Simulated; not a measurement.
The input (input.yaml):

```yaml
crystal:
  periodic: [false, false, false]
  atoms:
    - { symbol: Ge, position_ang: [0.0, 0.0, 0.0] }
    - { symbol: Ge, position_ang: [1.4273, 0.0, 2.1732] }
    - { symbol: H, position_ang: [0.0314, -0.4318, 2.6906] }
    - { symbol: H, position_ang: [2.4991, -0.9929, 2.6906] }
    - { symbol: H, position_ang: [1.7512, 1.4247, 2.6906] }
    - { symbol: H, position_ang: [1.7485, 0.0, 0.0731] }
    - { symbol: H, position_ang: [-0.73, 1.2648, -0.5162] }
    - { symbol: F, position_ang: [-0.7913, -1.3709, -0.5594] }
basis:
  gaussian: { orbitals: def2-SVP }
hamiltonian:
  xc: pbe
relax:
  f_tol: 0.15
  max_steps: 25
  restrain:
    - { distance: [1, 5], at: 1.55, k: 30.0 }
    - { distance: [0, 1], at: 3.6, k: 30.0 }
    - { distance: [0, 5], at: 2.75, k: 30.0 }
```

Command:

```bash
$ dft run input.yaml --threads 2 --pin off --max-ram 3072MiB --backend cpu --events-out ev --progress --plain --runs-dir out
```

Hardware: 2 threads of Intel(R) Xeon(R) 6975P-C (Granite Rapids), with other jobs on the host.

Question: Roughly how long does this run take, and how much memory?

Answer: 12 s, with a peak of 0.16 GiB, for 16 ionic steps.
